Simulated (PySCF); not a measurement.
## Identify the compound

An unknown has the formula C9H10N2. Its calculated NMR data are:

¹H NMR (500 MHz, computed): δ 7.91 (d, J = 1.0 Hz, 1H), 7.84 (dd, J = 9.0, 1.0 Hz, 1H), 7.46 (m, 1H), 7.44 (m, 1H), 7.30 (m, 1H), 4.31 (q, J = 8.1 Hz, 2H), 1.34 (t, J = 8.1 Hz, 3H).

¹³C{¹H} NMR (computed): δ 141.8 (C), 135.8 (CH), 130.5 (CH), 129.4 (C), 126.8 (CH), 125.4 (CH), 112.3 (CH), 45.4 (CH2), 16.4 (CH3).

- couplings computed with B3LYP/pcJ-1 (without the spin–dipole term)
- geometry: PBE0-D3(BJ)/def2-SVP
- PBE0/pcSseg-1 with gauge-including orbitals
- run in PySCF 2.14.0 with density-fitted response routines
- no solvent model, equivalent nuclei averaged, relativity neglected, single conformer

Referencing at the same level of theory: TMS for ¹H (σref 31.27) and ¹³C (σref 184.41).

Q: Deduce the structure.

A: 
- The formula gives 6 degrees of unsaturation (2 rings in the answer).
- 9 carbon signals for 9 carbons: no two carbons are equivalent.
- Carbon types of the structure: 2 × C, 5 × CH, 1 × CH2, 1 × CH3, which accounts for all hydrogens.
- δC 141.8, 129.4: ring-fusion aromatic carbon.
- δC 135.8: aromatic CH next to a ring nitrogen.
- δC 130.5, 126.8, 125.4, 112.3: aromatic CH.
- δC 45.4: sp3 CH2 bonded to N; pulled downfield by the heteroatom.
- δC 16.4: methyl carbon; saturated and bonded to C and H only.
- δH 7.84, 7.46, 7.44, 7.30: hydrogen on an aromatic CH; the ring current deshields protons in the ring plane.
- δH 4.31: hydrogen on an sp3 CH2 bonded to N; its carbon carries N, hence the downfield position.
- The protons at 1.34 and 4.31 share a coupling of 8.1 Hz (vicinal).

These data were computed for SMILES c1c2cnn(CC)c2ccc1.

The shifts were computed for this structure.

Multiplet labels drop couplings under 1 Hz and merge nearly equal ones. Unscaled 3J(H,H) at this level run about 10 % above measured values. Shifts are as computed. Against solution values, carbons near 30 ppm lie about +2 ppm off and those near 130 ppm about +5 ppm (rms about the fit 1.9 ppm; single classes can miss by 10 ppm). Of 1328 compounds with measured shifts, 309 miss one by over three times the rms of a fit or turn the order of signals round; such compounds aren't used in these exercises. Signals without a measured value on file couldn't be tested in this way; 1H shifts scatter by 0.2 ppm about their fit, and single ones miss by 0.5 ppm.

Wall time of the runs with 21 atoms in the input: PBE0/pcSseg-1 NMR shielding, 33 s; B3LYP/pcJ-1 indirect spin-spin coupling, 86 s. They ran on 2 threads of Intel Xeon Platinum 8488C. The times give a sense of scale, and aren't a controlled comparison. The hosts were shared with other jobs, which can slow a run.
